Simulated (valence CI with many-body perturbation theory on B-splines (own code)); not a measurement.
**Fm⁸⁷⁺: electric-dipole lines**

Method: valence CI with perturbative core correlation (CI+MBPT): three valence electrons over a frozen Dirac-Fock core [Ne], a basis of 11 s, 11 p, 9 d, 7 f, 5 g, 2 h, 1 i functions for each j, with the one-electron correlation potential Σ1, the two-electron term Σ2, the three-electron term Σ3, Breit, model QED; selected CI, second order for the rest (own B-spline code, finite nucleus).

No measured spectrum was set against this ion. As an estimate, large intervals hold to a few tenths of a per cent, small ones and those within an open d or f shell to about a per cent.

Lines 101 to 150 of 277 in falling wavelength, among levels below 4653.3 eV, chosen from the strongest by gf and those to the six lowest levels. Wavelengths and rates use the calculated energies. Electric multipoles are in the length gauge, E1 and E2 with the static RPA response of the core. Weak lines are less certain than strong ones. Lines between different terms over intervals too small for the method are left out, as are lines whose strength nearly cancels. The highest levels of a list are the least certain.

Levels are named by their leading jj configuration (3d3/2^4 stands for four electrons in 3d with j = 3/2), which in mixed levels can hold well under half, so a name can repeat and another be missing. Letters in brackets count levels of one name in rising energy.

| λ vac (nm) | Upper | Lower | A (s⁻¹) | S (a.u.) |
| --- | --- | --- | --- | --- |
| 1.754 | (3s 3p1/2 3d5/2) J=3/2 | (3s 3p1/2 3p3/2) J=3/2 [a] | 1.24e+11 | 1.32e-03 |
| 1.415 | (3p1/2^2 3d3/2) J=3/2 | (3s^2 3p3/2) J=3/2 | 2.36e+08 | 1.32e-06 |
| 0.9238 | (3s^2 3p3/2) J=3/2 | (3s 3p1/2^2) J=1/2 | 1.83e+10 | 2.85e-05 |
| 0.6681 | (3s 3p1/2 3p3/2) J=3/2 [a] | (3s^2 3p1/2) J=1/2 | 3.01e+11 | 1.77e-04 |
| 0.6676 | (3s 3p3/2 3d3/2) J=5/2 [b] | (3s^2 3d3/2) J=3/2 | 2.71e+12 | 2.39e-03 |
| 0.6674 | (3p1/2 3p3/2 3d3/2) J=3/2 [a] | (3s 3p1/2 3d3/2) J=1/2 | 2.02e+12 | 1.18e-03 |
| 0.6654 | (3s 3p3/2 3d5/2) J=5/2 [a] | (3s^2 3d5/2) J=5/2 | 6.44e+12 | 5.62e-03 |
| 0.6652 | (3p1/2 3p3/2 3d5/2) J=7/2 [a] | (3s 3p1/2 3d5/2) J=5/2 [b] | 2.00e+12 | 2.33e-03 |
| 0.6625 | (3s 3p3/2^2) J=5/2 | (3s^2 3p3/2) J=3/2 | 1.26e+13 | 1.08e-02 |
| 0.6622 | (3p1/2 3p3/2^2) J=3/2 | (3s 3p1/2 3p3/2) J=1/2 | 1.69e+13 | 9.71e-03 |
| 0.6616 | (3s 3p3/2 3d5/2) J=7/2 [a] | (3s^2 3d5/2) J=5/2 | 1.02e+12 | 1.16e-03 |
| 0.6610 | (3p1/2 3p3/2 3d5/2) J=3/2 [a] | (3s 3p1/2 3d5/2) J=3/2 | 1.37e+13 | 7.79e-03 |
| 0.6609 | (3s 3d3/2^2) J=3/2 | (3s 3p1/2 3d3/2) J=3/2 [b] | 1.67e+12 | 9.52e-04 |
| 0.6599 | (3p1/2 3p3/2 3d5/2) J=7/2 [a] | (3s 3p1/2 3d5/2) J=7/2 | 2.88e+12 | 3.26e-03 |
| 0.6597 | (3s 3p3/2 3d3/2) J=5/2 [a] | (3s 3p1/2 3p3/2) J=3/2 [b] | 7.86e+12 | 6.69e-03 |
| 0.6593 | (3s 3p1/2 3d3/2) J=3/2 [a] | (3s 3p1/2^2) J=1/2 | 1.06e+11 | 6.01e-05 |
| 0.6591 | (3p1/2 3p3/2 3d3/2) J=5/2 [b] | (3s 3p1/2 3d3/2) J=3/2 [b] | 1.84e+13 | 1.56e-02 |
| 0.6589 | (3s 3p3/2 3d5/2) J=3/2 [a] | (3s^2 3d5/2) J=5/2 | 4.28e+12 | 2.42e-03 |
| 0.6584 | (3p1/2 3p3/2 3d5/2) J=5/2 [a] | (3s 3p1/2 3d5/2) J=5/2 [b] | 9.23e+12 | 7.81e-03 |
| 0.6578 | (3p1/2 3p3/2 3d5/2) J=9/2 | (3s 3p1/2 3d5/2) J=7/2 | 1.07e+13 | 1.50e-02 |
| 0.6572 | (3p1/2 3p3/2 3d3/2) J=5/2 [a] | (3s 3p1/2 3d3/2) J=5/2 | 5.00e+12 | 4.20e-03 |
| 0.6561 | (3p1/2 3d3/2^2) J=5/2 | (3p1/2^2 3d3/2) J=3/2 | 8.86e+12 | 7.41e-03 |
| 0.6556 | (3s 3p3/2 3d3/2) J=3/2 [a] | (3s 3p1/2 3p3/2) J=1/2 | 1.87e+12 | 1.04e-03 |
| 0.6541 | (3p1/2 3p3/2^2) J=3/2 | (3s 3p1/2 3p3/2) J=3/2 [b] | 3.95e+12 | 2.18e-03 |
| 0.6535 | (3s 3p3/2 3d3/2) J=3/2 [b] | (3s^2 3d3/2) J=3/2 | 1.46e+13 | 8.04e-03 |
| 0.6532 | (3p1/2 3p3/2 3d5/2) J=5/2 [a] | (3s 3p1/2 3d5/2) J=7/2 | 2.69e+12 | 2.22e-03 |
| 0.6526 | (3p1/2 3p3/2 3d5/2) J=5/2 [b] | (3s 3p1/2 3d5/2) J=3/2 | 7.07e+12 | 5.82e-03 |
| 0.6523 | (3p1/2 3p3/2 3d3/2) J=3/2 [a] | (3s 3p1/2 3d3/2) J=5/2 | 9.15e+12 | 5.01e-03 |
| 0.6521 | (3s 3p3/2 3d3/2) J=5/2 [a] | (3s 3p1/2 3p3/2) J=5/2 | 1.30e+12 | 1.07e-03 |
| 0.6517 | (3p1/2 3p3/2 3d5/2) J=7/2 [a] | (3s 3p1/2 3d5/2) J=5/2 [a] | 2.27e+13 | 2.48e-02 |
| 0.6511 | (3p1/2 3p3/2 3d5/2) J=5/2 [b] | (3s 3p1/2 3d5/2) J=5/2 [b] | 3.88e+12 | 3.17e-03 |
| 0.6508 | (3p1/2 3p3/2 3d3/2) J=1/2 [a] | (3p1/2^2 3p3/2) J=3/2 | 4.31e+12 | 1.17e-03 |
| 0.6508 | (3s 3p3/2 3d5/2) J=7/2 [b] | (3s^2 3d5/2) J=5/2 | 4.71e+13 | 5.13e-02 |
| 0.6507 | (3s 3p1/2 3p3/2) J=3/2 [b] | (3s^2 3p1/2) J=1/2 | 6.30e+12 | 3.43e-03 |
| 0.6498 | (3p1/2 3p3/2 3d3/2) J=1/2 [b] | (3s 3p1/2 3d3/2) J=1/2 | 7.37e+12 | 2.00e-03 |
| 0.6488 | (3s 3p3/2 3d3/2) J=1/2 [a] | (3s 3p1/2 3p3/2) J=3/2 [b] | 8.11e+11 | 2.19e-04 |
| 0.6486 | (3p1/2^2 3p3/2) J=3/2 | (3s 3p1/2^2) J=1/2 | 3.77e+12 | 2.03e-03 |
| 0.6485 | (3p1/2 3p3/2 3d5/2) J=1/2 | (3s 3p1/2 3d5/2) J=3/2 | 5.66e+12 | 1.52e-03 |
| 0.6482 | (3s 3p3/2 3d3/2) J=5/2 [c] | (3s^2 3d3/2) J=3/2 | 8.66e+13 | 6.98e-02 |
| 0.6480 | (3p1/2 3p3/2 3d3/2) J=7/2 | (3s 3p1/2 3d3/2) J=5/2 | 3.50e+13 | 3.76e-02 |
| 0.6480 | (3s 3d3/2 3d5/2) J=5/2 [a] | (3s 3p1/2 3d5/2) J=3/2 | 1.56e+12 | 1.26e-03 |
| 0.6478 | (3s 3p3/2 3d3/2) J=3/2 [a] | (3s 3p1/2 3p3/2) J=3/2 [b] | 3.61e+12 | 1.94e-03 |
| 0.6468 | (3p1/2 3p3/2 3d3/2) J=5/2 [a] | (3s 3p1/2 3d3/2) J=3/2 [a] | 1.27e+13 | 1.02e-02 |
| 0.6467 | (3p1/2 3p3/2^2) J=3/2 | (3s 3p1/2 3p3/2) J=5/2 | 8.74e+12 | 4.67e-03 |
| 0.6462 | (3p1/2 3p3/2 3d5/2) J=3/2 [a] | (3s 3p1/2 3d5/2) J=5/2 [a] | 6.37e+12 | 3.39e-03 |
| 0.6460 | (3p1/2 3p3/2 3d5/2) J=5/2 [b] | (3s 3p1/2 3d5/2) J=7/2 | 6.43e+12 | 5.13e-03 |
| 0.6446 | (3p1/2 3p3/2^2) J=1/2 | (3s 3p1/2 3p3/2) J=3/2 [b] | 3.89e+13 | 1.03e-02 |
| 0.6442 | (3p1/2 3p3/2 3d5/2) J=3/2 [b] | (3s 3p1/2 3d5/2) J=5/2 [b] | 1.57e+13 | 8.31e-03 |
| 0.6438 | (3s 3p3/2 3d3/2) J=1/2 [b] | (3s^2 3d3/2) J=3/2 | 6.44e+13 | 1.70e-02 |
| 0.6431 | (3s 3p3/2^2) J=1/2 | (3s^2 3p3/2) J=3/2 | 3.83e+13 | 1.01e-02 |

Run time: the run behind this took 96 s on one thread of Arm Neoverse V1. The host was shared, so the time is rough.
